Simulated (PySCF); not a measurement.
Compound: ZrCpH3, C₅H₈Zr (singlet state).
Structure used (PBE0-D3(BJ)/def2-SVP), in Å, numbered top down from 1:
```
atom  x, y, z in Å
Zr1   -0.0187   -0.0012   -1.4323
C2    -1.1907   -0.0862    0.7448
C3    -0.4430    1.1169    0.7437
C4     0.9290    0.7669    0.7135
C5     1.0265   -0.6459    0.7104
C6    -0.2871   -1.1762    0.7339
H7    -2.2782   -0.1616    0.7290
H8    -0.8487    2.1262    0.7578
H9     1.7676    1.4620    0.6769
H10    1.9529   -1.2178    0.6783
H11   -0.5576   -2.2304    0.7345
H12    1.7696   -0.0084   -1.9621
H13   -0.9127    1.5699   -1.8814
H14   -0.9285   -1.5580   -1.9039
```

Method used: PBE0-D3(BJ)/def2-SVP geometry optimisation, gas phase, def2 core potentials past Kr (PySCF).

(1) Which atoms are bound to Zr1, and at what distances?

(2) List the angles at Zr1, the widest 15.

(3) Describe the arrangement about Zr1 in numbers.

(4) What are the other bond lengths?

(5) Give some angles away from the centre.

Results:

(1) 8 atoms: H13 1.863 Å, H14 1.864 Å, H12 1.865 Å, C4 2.468 Å, C5 2.470 Å, C2 2.474 Å, C6 2.479 Å, C3 2.483 Å. The nearest atom not counted as bound is H9, at 3.13 Å (others tie with it).

(2) 
| angle | degrees | distance of the outer atoms (Å) |
| --- | --- | --- |
| C2–Zr1–H12 | 134.8 | 4.01 |
| C4–Zr1–H14 | 131.9 | 3.96 |
| C5–Zr1–H13 | 129.2 | 3.92 |
| C6–Zr1–H13 | 124.0 | 3.84 |
| C3–Zr1–H14 | 121.0 | 3.79 |
| C3–Zr1–H12 | 114.5 | 3.67 |
| H13–Zr1–H14 | 114.2 | 3.13 |
| H12–Zr1–H13 | 113.3 | 3.11 |
| H12–Zr1–H14 | 113.1 | 3.11 |
| C6–Zr1–H12 | 110.5 | 3.59 |
| C5–Zr1–H14 | 102.0 | 3.39 |
| C4–Zr1–H13 | 97.5 | 3.28 |
| C2–Zr1–H13 | 90.8 | 3.12 |
| C2–Zr1–H14 | 87.9 | 3.04 |
| C4–Zr1–H12 | 83.1 | 2.91 |

(3) Angles from 33.2° to 134.8°. Some of the bound atoms are bonded to each other. The Zr–C distances aren't all alike: 2.468 to 2.483 Å.

(4) C2–C3 and 4 like bonds 1.416 Å; C2–H7 and 4 like bonds 1.089 Å.

(5) Zr1–C2–C3 73.7°, C3–C2–C6 108.5°.

Point group: near Cs, missed by 0.20 Å at most; the miss may be what the optimiser left on a soft mode. Charge 0, singlet. Whether it is a minimum is left open (no frequencies).

Hardware: one thread of an Intel Xeon 6975P-C, no GPU, shared host. Cost: 75 s, 0.56 GiB resident at most. This is the geometry optimisation.
